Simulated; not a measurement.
Tc V, 39 electrons, occupied as [Ar] 3d10 4s2 4p5 4d4 (not the ground configuration). All-electron calculation, scalar-relativistic Kohn-Sham, LDA (Slater exchange, Perdew-Wang correlation), spin-polarised, spherical densities, finite nucleus; open shells are filled with parallel spins first (spin-orbit coupling, left out, can overturn this in heavy ions); Fermi nuclear charge, rms radius 4.4112 fm. Program: a radial shooting solver on a logarithmic mesh with Libxc functionals.

Unscreened Slater integrals over Kohn-Sham orbitals (hartree). They are taken over the spin-up orbitals. Empty in this configuration: 5s.

\begin{tabular}{lr}
integral & value \\ \hline
F0(4d,4d) & 0.63788 \\
F2(4d,4d) & 0.32613 \\
F4(4d,4d) & 0.21584 \\
F0(4d,4p) & 0.70203 \\
F2(4d,4p) & 0.35263 \\
G1(4d,4p) & 0.44338 \\
G3(4d,4p) & 0.27294 \\
F0(4d,4s) & 0.72418 \\
G2(4d,4s) & 0.32614 \\
F0(4d,3d) & 0.85312 \\
F2(4d,3d) & 0.16782 \\
F4(4d,3d) & 0.074193 \\
G0(4d,3d) & 0.055328 \\
G2(4d,3d) & 0.062768 \\
G4(4d,3d) & 0.047377 \\
F0(4d,5s) & 0.44608 \\
G2(4d,5s) & 0.081390 \\
F0(4p,4p) & 0.79244 \\
F2(4p,4p) & 0.41795 \\
F0(4p,4s) & 0.82567 \\
G1(4p,4s) & 0.56162 \\
F0(4p,3d) & 1.0239 \\
F2(4p,3d) & 0.24288 \\
G1(4p,3d) & 0.078671 \\
G3(4p,3d) & 0.076197 \\
F0(4p,5s) & 0.46379 \\
G1(4p,5s) & 0.041463 \\
F0(4s,4s) & 0.86423 \\
F0(4s,3d) & 1.0999 \\
G2(4s,3d) & 0.091985 \\
F0(4s,5s) & 0.46974 \\
G0(4s,5s) & 0.027946 \\
F0(3d,3d) & 2.2819 \\
F2(3d,3d) & 1.1258 \\
F4(3d,3d) & 0.71563 \\
F0(3d,5s) & 0.51225 \\
G2(3d,5s) & 0.016424 \\
F0(5s,5s) & 0.37827 \\
\end{tabular}

Derived for the open shells (J is the average intra-shell exchange parameter used in DFT+U). 4p: J = F2/5 = 0.08359 hartree. 4d: Racah B = F2/49 - 5 F4/441 = 0.004209 hartree, C = 35 F4/441 = 0.01713 hartree, C/B = 4.07, F4/F2 = 0.662, J = (F2 + F4)/14 = 0.03871 hartree.

The run behind this needed 0.17 s (wall time) on one thread of Arm Neoverse V2. The host was shared, so the time is rough.
